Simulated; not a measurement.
No XLIX, configuration [Kr] 4d10 4f8. Method: Dirac Kohn-Sham, exchange-only PBE, spin-unpolarised, spherical densities, finite nucleus; open shells fill j = l - 1/2 first; Fermi nuclear charge, rms radius 5.9 fm (estimated from 0.836 A^(1/3) + 0.57 fm); computed with a radial shooting solver on a logarithmic mesh with Libxc functionals.

Normalised radial functions P(r) = r R(r) (large component), r in bohr:

r,4d5/2,4f7/2
0.001452,0.0002,0.0000
0.002081,0.0005,0.0000
0.002982,0.0013,0.0000
0.004274,0.0035,0.0000
0.006127,0.0094,0.0001
0.008781,0.0245,0.0004
0.01259,0.0615,0.0016
0.01804,0.1462,0.0058
0.02565,0.3165,0.0194
0.03677,0.6239,0.0622
0.0527,1.0404,0.1807
0.07554,1.3261,0.4599
0.1083,0.9757,0.9811
0.1552,-0.3178,1.6574
0.2224,-1.7872,2.0626
0.3188,-1.9951,1.7154
0.457,-0.9783,0.8263
0.655,-0.1869,0.1831
0.9388,-0.0099,0.0129

4d5/2: eigenvalue -2921.9 eV, 1 radial node at r = 0.144 bohr, <r> = 0.291 bohr, 90 % of the charge inside 0.425 bohr. 4f7/2: eigenvalue -2517.8 eV, 0 radial nodes, <r> = 0.269 bohr, 90 % of the charge inside 0.403 bohr.

Time and hardware: the run behind this needed 0.12 s on one thread (processor not recorded).
